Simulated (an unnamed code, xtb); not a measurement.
## Isomers of CBFSi in order of energy

4 gas-phase structures of CBFSi, found in a search over its isomers (lower ones may exist). Each was relaxed with GFN2-xTB:

A. `FB=C=[Si]`, a singlet
B. a triplet given by its coordinates
C. a singlet given by its coordinates
D. `B#C[Si]F`, a singlet

B (Å):

```
atom    x (Å)   y (Å)   z (Å)
   C  -0.6526  2.7431  1.2239
   B   0.4289  2.0814  0.7023
   F   1.6681  1.6514  0.7269
  Si  -2.3500  3.3028  1.1250
```

Close contacts (Å): C1–B2 1.37, C1–Si4 1.79, B2–F3 1.31.

C (Å):

```xyz
4

C     0.8328    0.8899   -0.4644
B     0.7059   -0.1760    0.3151
F     0.9621    1.9591   -1.2391
Si    0.5190   -1.6776    1.4038
```

Close contacts (Å): C1–B2 1.33, C1–F3 1.33, B2–Si4 1.86.

**Question.** Which do you expect lowest at r2SCAN-D4/def2-SVP//GFN2-xTB, and how would the others follow?

**Answer.** Calculated order at r2SCAN-D4/def2-SVP//GFN2-xTB: A (0.0), B (59.7), C (85.2), D (102.0) kcal/mol.

Energies above the lowest of each column, in kcal/mol; the last columns are at r2SCAN-D4/def2-SVP geometries and were run for some of them only (a dash: not run or not comparable):

```json
{"structure": "A", "GFN2-xTB": "0.0", "HF/STO-3G": "0.0", "r2SCAN-D4/def2-SVP//GFN2-xTB": "0.0", "r2SCAN-D4/def2-SVP": "0.0", "CCSD(T)/def2-TZVPP": "0.0"}
{"structure": "B", "GFN2-xTB": "–", "HF/STO-3G": "37.6", "r2SCAN-D4/def2-SVP//GFN2-xTB": "59.7", "r2SCAN-D4/def2-SVP": "56.9", "CCSD(T)/def2-TZVPP": "65.8"}
{"structure": "C", "GFN2-xTB": "52.7", "HF/STO-3G": "74.9", "r2SCAN-D4/def2-SVP//GFN2-xTB": "85.2", "r2SCAN-D4/def2-SVP": "84.8", "CCSD(T)/def2-TZVPP": "84.6"}
{"structure": "D", "GFN2-xTB": "51.0", "HF/STO-3G": "135.7", "r2SCAN-D4/def2-SVP//GFN2-xTB": "102.0", "r2SCAN-D4/def2-SVP": "–", "CCSD(T)/def2-TZVPP": "–"}
```

Every level run on A puts it lowest or level with the lowest. Some further structures that were screened fall inside this span and aren't listed. Frequencies (r2SCAN-D4/def2-SVP) were run for A, B, C alone. GFN2-xTB has no spin polarisation and isn't compared across spin states. Open shells are spin-unrestricted. Large T1 diagnostics make some coupled-cluster values less sure.

Programs: unnamed code, xtb 6.7.1.

Wall-clock times with 4 atoms in the input: unnamed code (17 runs), 0.48 s to 3.9 min each. They ran on one thread of Intel Xeon at 2.5 GHz (Skylake/Cascade Lake). Each time covers all that its run computed. The hosts were shared, so the times are rough. The unnamed code was a development build.
